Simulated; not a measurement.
Question: Name a neutral molecule of C, Cl, In, N and H with LUMO energy (B3LYP/def2-TZVPP) between -1.60 and -1.30 eV and HOMO energy (PBE0/def2-TZVPP) between -6.95 and -6.65 eV (PBE0-D4/def2-TZVP geometry).

Answer: `CC(C)[NH][InH][Cl]` (-1.38 eV, -6.76 eV). Other molecules can fit too; these were computed, each in one conformer that needn't be the lowest.

B3LYP here is the variant with VWN-RPA as its local correlation; programs differ in this.

Wall time of a run on this molecule: PBE0-D4/def2-TZVP relaxation, 61 s. It ran on one NVIDIA H100 GPU, with 2 threads of AMD EPYC 7R13. Shared host and GPU; development build.
